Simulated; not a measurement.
Reaction (substitution at a C–N bond): `CC(N)O` + H₂Se → `CC(O)[SeH]` + NH₃

Isolated molecules relaxed with PBE0-D4/def2-TZVP; ΔE leaves out vibrations. CBS: MP2 limit from def2 TZ/QZ plus the TZ coupled-cluster correction, frozen cores. This one scheme is used for every species. Functionals use def2-TZVPP. For Se outer-core shells are correlated without core-valence functions, which leaves a few kJ/mol of doubt a bond. Scalar relativity is left out up to krypton. Each species was taken in one conformer, which may not be the lowest.

```
     species  PBE-D4 energy (Eh)
    `CC(N)O`          -210.23688
        H₂Se         -2402.38459
`CC(O)[SeH]`         -2556.10830
         NH₃           -56.51101
```

Work out ΔE.

ΔE = (-2556.10830) + (-56.51101) − (-210.23688) − (-2402.38459) = 0.00216 Eh = +5.7 kJ/mol. CCSD(T)/CBS gives +4.6 kJ/mol.

Largest T1 diagnostic among the species: 0.010.

In def2-TZVPP, CCSD(T) changes the Hartree–Fock value by −15.7 kJ/mol (the triples alone add −2.7 kJ/mol) and MP2 changes it by −21.7 kJ/mol. The D4 term adds −4.6 kJ/mol with B3LYP and −2.4 kJ/mol with PBE0; it sums over pairs of atoms, weighted by their polarisabilities, and B3LYP, whose exchange is more repulsive, gets the larger term.

B3LYP here is the variant with VWN-RPA as its local correlation; programs differ in this.

Wall times of runs on species here (3 to 11 atoms): PBE0-D4/def2-TZVPP single point (4 runs), 0.46 to 3 s each; PBE-D4/def2-TZVPP single point (4 runs), 0.8 to 2.8 s each; PBE0-D4/def2-TZVP relaxation (4 runs), 2.4 to 25 s each; CCSD(T)/def2-TZVPP single point (4 runs), 1.4 s to 2.2 min each. They ran on 2 to 4 threads of AMD EPYC 7R13 or Arm Neoverse V2. The hosts were shared, so the times are rough. The program was a development build.
